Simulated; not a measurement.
Consider the cleavage of the Si–Si bond: `[SiH3][SiH2][GeH3]` + `NCN` → `NCN[SiH3]` + `[SiH3][GeH3]`.

Calculated with an electronic-structure code (gas phase, PBE0-D4/def2-TZVP geometries, no zero-point term in ΔE). CBS: MP2 limit from def2 TZ/QZ plus the TZ coupled-cluster correction, frozen cores. Functionals use def2-TZVPP. B3LYP here is the variant with VWN-RPA as its local correlation; programs differ in this. For Ge outer-core shells are correlated without core-valence functions, which leaves a few kJ/mol of doubt a bond. Scalar relativity is left out up to krypton. Each species was taken in one conformer, which may not be the lowest.

(1) Is it downhill or uphill in electronic energy at CCSD(T)/CBS, and by how much? (An estimate is asked.)

(2) What do these levels give: PBE0, B3LYP, HF/def2-TZVPP, SCS-MP2/def2-QZVPP, MP2/CBS(def2), CCSD/CBS(def2)? (An estimate is asked.)

Largest T1 diagnostic among the species: 0.013.

Answers

(1) The calculation gave: Downhill: ΔE = -36.6 kJ/mol.

(2) Computed: PBE0 -24.7, B3LYP -38.2, HF/def2-TZVPP -53.7, SCS-MP2/def2-QZVPP -47.2, MP2/CBS(def2) -43.7, CCSD/CBS(def2) -39.0 kJ/mol.

In def2-TZVPP, CCSD(T) changes the Hartree–Fock value by +17.2 kJ/mol (the triples alone add +2.4 kJ/mol) and MP2 changes it by +10.1 kJ/mol. From PBE to PBE0 (25 % exact exchange), in def2-TZVPP and without D4, ΔE moves by −5.2 kJ/mol.

Wall-clock times of runs on species here (8 to 12 atoms): PBE0-D4/def2-TZVPP single point (4 runs), 0.8 to 2.8 s each; PBE0-D4/def2-TZVP vibrational analysis (3 runs), 26 s to 1.8 min each. They ran on 2 to 4 threads of Arm Neoverse V1 or Arm Neoverse V2 (where recorded). Some hosts were shared, so the times are rough. The program was a development build.
